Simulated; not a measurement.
Reactions of CH$_{7}$B$_{2}$FSi, SMILES `B[SiH](C)BF`.

Program: an electronic-structure code. Geometries: PBE0-D4/def2-TZVP. ΔE: electronic, gas phase. CCSD(T)/CBS adds triple-zeta CCSD(T) − MP2 to the extrapolated MP2 energy (def2 sets, frozen cores). This one scheme is used for every species. For Ge outer-core shells are correlated without core-valence functions, which leaves a few kJ/mol of doubt a bond. Scalar relativity is left out up to krypton. Each species was taken in one conformer, which may not be the lowest.

```
                                                           reaction  MP2/CBS(def2) (kcal/mol)
   `B[SiH](C)BF` + `O[SiH2][SiH3]` → `FBO[SiH2][SiH3]` + `B[SiH2]C`                     -43.6
                        `B[SiH](C)BF` + `NS` → `B[SiH](C)S` + `NBF`                     -81.6
`B[SiH](C)BF` + `[SiH3]BO[SiH3]` → `B[SiH](C)B[SiH3]` + `FBO[SiH3]`                      -8.6
                    `B[SiH](C)BF` + `BOCF` → `B[SiH](C)CF` + `BOBF`                     -45.8
                     `B[SiH](C)BF` + `CCF` → `B[SiH2]C` + `CC(F)BF`                      -4.8
  `B[SiH](C)BF` + `OC[CH2][GeH3]` → `FB[CH2][GeH3]` + `B[SiH](C)CO`                     -16.7
              `B[SiH](C)BF` + acetaldehyde → `B[SiH](C)C` + `O=CBF`                      -5.1
                  `B[SiH](C)BF` + `C=NBF` → `FBBF` + `B[SiH](C)N=C`                      14.9
          `B[SiH](C)BF` + `CC[SiH2]S` → `FB[SiH2]S` + `B[SiH](C)CC`                       3.1
                  `B[SiH](C)BF` + `C=NCC` → `B[SiH](C)CC` + `C=NBF`                     -37.1
```

Problem. Give the CCSD(T)/CBS values in the same order. (Best estimate.)

Solution. Computed: -42.5, -77.9, -8.3, -43.4, -4.0, -15.2, -4.1, 15.7, 3.1, -35.0 kcal/mol.

Largest T1 diagnostic: 0.015, for `O=CBF`.

Wall-clock times of runs on species here (5 to 16 atoms): PBE0-D4/def2-TZVP relaxation (28 runs), 3 s to 2 min each; PBE0-D4/def2-TZVP vibrational analysis (20 runs), 9 s to 5.8 min each. They ran on 2 to 4 threads of various AMD EPYC, Arm Neoverse and Intel Xeon processors (where recorded). Some hosts were shared, so the times are rough. The program was a development build.
